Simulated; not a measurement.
Problem. The mean radii <r> (bohr) of the occupied orbitals of an atom or ion are listed with their occupations. Calculated with a radial shooting solver on a logarithmic mesh with Libxc functionals: Dirac Kohn-Sham, XLYP, spin-unpolarised, spherical densities, point nucleus.

orbital  occ.      <r>
1s1/2       2  0.01431
2s1/2       2  0.05940
2p1/2       2  0.04832
2p3/2       4  0.05814
3s1/2       2   0.1545
3p1/2       2   0.1455
3p3/2       4   0.1632
3d3/2       4   0.1410
3d5/2       6   0.1463
4s1/2       2   0.3374
4p1/2       2   0.3365
4p3/2       4   0.3724
4d3/2       4   0.3710
4d5/2       6   0.3819
4f5/2       6   0.3760
4f7/2       8   0.3816
5s1/2       2   0.7140
5p1/2       2   0.7469
5p3/2       4   0.8263
5d3/2       4   0.9390
5d5/2       6   0.9675
6p1/2       2    1.733
6p3/2       4    1.933
6d3/2     0.8    2.634
6d5/2     1.2    2.721
7s1/2       1    3.517

Name the element and its charge. Open shells, if any, are shared by 2j + 1.

Solution. Z = 89, actinium, charge +2: Ac2+ in [Xe] 4f14 5d10 6p6 7s1 6d2. The 1s radius gives Z: for a bare nucleus <r> = (2 gamma + 1)/(2Z) with gamma = sqrt(1 - (Z/c)^2), 0.01416 bohr for Z = 89, and screening makes it slightly larger (0.01431 here). The occupations add up to 87, and the charge is Z minus that.

The run behind this took 0.18 s of wall time on one thread of AMD EPYC 7R43. The host was shared, so the time is rough.
